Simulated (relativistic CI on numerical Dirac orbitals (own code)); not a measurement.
**Pu4+: 6s photoemission**

Computed with this model: Dirac-Coulomb-Breit CI, KLI orbitals optimised for each configuration, QED by a radiative potential, valence Slater integrals scaled by 0.8, multiplet model of photoemission in the sudden approximation; configurations [Rn] 5f4 → [Xe] 4f14 5d10 5f4 6s 6p6; 80 K; Lorentzian 2 eV and Gaussian 0.6 eV FWHM. Energies are those of the free ion, without screening or charge transfer. The energies are binding energies and can lie tens of eV above those of solids. Without intra-shell correlation the exchange splitting of an s hole comes out too large, often by half or more. S is read from ⟨S²⟩ = S(S + 1).

free ion: ground-state S = 1.84, centroid 98.57 eV. Peaks (eV, height): 97.4 (100), 100.6 (57).

Strongest unbroadened transitions for free ion:

```csv
Energy (eV),Relative strength
97.30,100.0
97.67,46.7
99.38,0.1
99.52,5.3
99.68,0.2
100.03,5.8
100.31,0.8
100.51,35.2
101.04,32.4
101.18,0.1
101.33,0.1
101.50,0.0
102.43,0.4
102.44,0.0
102.69,0.4
102.84,0.0
103.21,0.0
103.89,0.0
```
